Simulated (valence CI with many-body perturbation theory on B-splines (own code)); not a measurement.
# E1 transitions of Fr21+

Level of theory: valence CI with perturbative core correlation (CI+MBPT): six valence electrons over a frozen Dirac-Fock core [Kr] 4d10 4f14, a basis of 9 s, 9 p, 8 d, 6 f, 3 g, 1 h functions for each j, with the one-electron correlation potential Σ1 (screened to all orders), the two-electron term Σ2, the three-electron term Σ3, Breit, model QED; selected single and double excitations, second order for the rest, scaled by the run's own slope (own B-spline code, finite nucleus).

No measured levels were compared; by estimate levels hold to about 250 cm⁻¹ or 0.2 % of their energy and the worst to 1 %, as in measured heavy ions of charge 2 to 7; those with d or f electrons hold less well. The list stops below the first excitations out of the core.

Lines 1 to 14 of 14 in falling wavelength, among levels below 769750 cm⁻¹, chosen from the strongest by gf and those to the six lowest levels. Wavelengths and rates use the calculated energies, so an error of 2000 cm⁻¹ moves a line at 293.0 nm by 5.9 % and its rate by three times that or more. Electric multipoles are in the length gauge, E1 and E2 with the static RPA response of the core. Weak lines are less certain than strong ones. Lines between different terms over intervals too small for the method are left out, as are lines whose strength nearly cancels.

Levels are named by their leading jj configuration (3d3/2^4 stands for four electrons in 3d with j = 3/2), which in mixed levels can hold well under half, so a name can repeat and another be missing.

```tsv
λ vac (nm)	Upper	Lower	A (s⁻¹)	S (a.u.)
293.0	(5s^2 5p3/2^4) J=0	(5s^2 5p1/2^2 5p3/2 5d3/2) J=1	5.77e+03	7.16e-05
31.00	(5s^2 5p1/2^2 5p3/2 5d3/2) J=2	(5s^2 5p1/2 5p3/2^3) J=2	3.07e+07	2.26e-03
30.12	(5s^2 5p1/2^2 5p3/2 5d3/2) J=1	(5s^2 5p1/2 5p3/2^3) J=2	2.11e+08	8.52e-03
29.58	(5s^2 5p1/2^2 5p3/2 5d3/2) J=3	(5s^2 5p1/2 5p3/2^3) J=2	4.52e+06	4.04e-04
29.23	(5s^2 5p1/2^2 5p3/2 5d3/2) J=2	(5s^2 5p1/2 5p3/2^3) J=1	3.00e+07	1.85e-03
28.45	(5s^2 5p1/2^2 5p3/2 5d3/2) J=1	(5s^2 5p1/2 5p3/2^3) J=1	2.20e+07	7.50e-04
28.24	(5s^2 5p1/2^2 5p3/2 5d3/2) J=0	(5s^2 5p1/2 5p3/2^3) J=1	3.21e+07	3.57e-04
26.10	(5s^2 5p1/2^2 5p3/2 5d5/2) J=2	(5s^2 5p1/2 5p3/2^3) J=2	7.90e+08	3.46e-02
24.84	(5s^2 5p1/2^2 5p3/2 5d5/2) J=2	(5s^2 5p1/2 5p3/2^3) J=1	9.77e+08	3.69e-02
15.07	(5s^2 5p1/2^2 5p3/2 5d3/2) J=1	(5s^2 5p1/2^2 5p3/2^2) J=0	1.55e+09	7.88e-03
14.45	(5s^2 5p1/2^2 5p3/2 5d3/2) J=2	(5s^2 5p1/2^2 5p3/2^2) J=2	4.63e+09	3.45e-02
14.25	(5s^2 5p1/2^2 5p3/2 5d3/2) J=1	(5s^2 5p1/2^2 5p3/2^2) J=2	6.15e+09	2.64e-02
14.13	(5s^2 5p1/2^2 5p3/2 5d3/2) J=3	(5s^2 5p1/2^2 5p3/2^2) J=2	3.30e+07	3.22e-04
13.29	(5s^2 5p1/2^2 5p3/2 5d5/2) J=2	(5s^2 5p1/2^2 5p3/2^2) J=2	7.52e+09	4.35e-02
```

Timing: the run behind this took 7.4 min on one thread of Intel Xeon at 2.3 GHz. The host was shared, so the time is rough.
